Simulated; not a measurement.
Geometry (Å), basis def2-TZVPD:
```xyz
3

F     -1.02013    -0.25280     0.03048
C     -0.03126     0.59607     0.00107
F      1.04097    -0.14458    -0.03119
```

Output of a run of the program:

```
WARN dft: RAYON_NUM_THREADS=1 ignored (pool sized by the plan → 1); use --threads N
Functional definition: CAM-B3LYP
integrals: 0.03 GiB planned
568 factors; their error is unknown
integrals: 0.06 GiB planned
160 factors; integrals over basis functions are off by at most 8.3e-5 eV
mean field: 0.41 GiB planned
mean field evaluation 1: about -6447.9144 eV, gradient 5.8e1 eV
mean field evaluation 2: about -6425.1613 eV, gradient 1.1e2 eV
mean field evaluation 4: about -6457.1062 eV, gradient 1.5e0 eV
mean field evaluation 8: about -6457.1177 eV, gradient 4.8e-2 eV
mean field evaluation 16: about -6457.1291 eV, gradient 1.2e-4 eV
mean field -6457.12910505 eV, -237.2951178111 hartree, gradient 3.9e-5 eV, S^2 0.754018; 0 other end points of the search recorded, 0 dependent functions left out
reference -6457.12918730 eV, -237.2951208340 hartree; 12, 11 occupied and 105, 106 virtual orbitals, 568 factors
Total energy: -6457.12918730 eV, -237.2951208340 hartree
```

Write an input that produces this run.

This is not unique; one that fits is 
Input:
```yaml
crystal:
  periodic: [false, false, false]
  atoms:
    - {symbol: F, position_ang: [-1.02012856, -0.25279695, 0.03047619]}
    - {symbol: C, position_ang: [-0.03126398, 0.59606588, 0.00107136]}
    - {symbol: F, position_ang: [1.04097121, -0.14458031, -0.03119043]}
basis:
  gaussian:
    orbitals: def2-TZVPD
hamiltonian:
  xc: {name: CAM-B3LYP}
total_charge: 1
magnetization: {spin_polarized: true, initial_magnetization: 1}
```
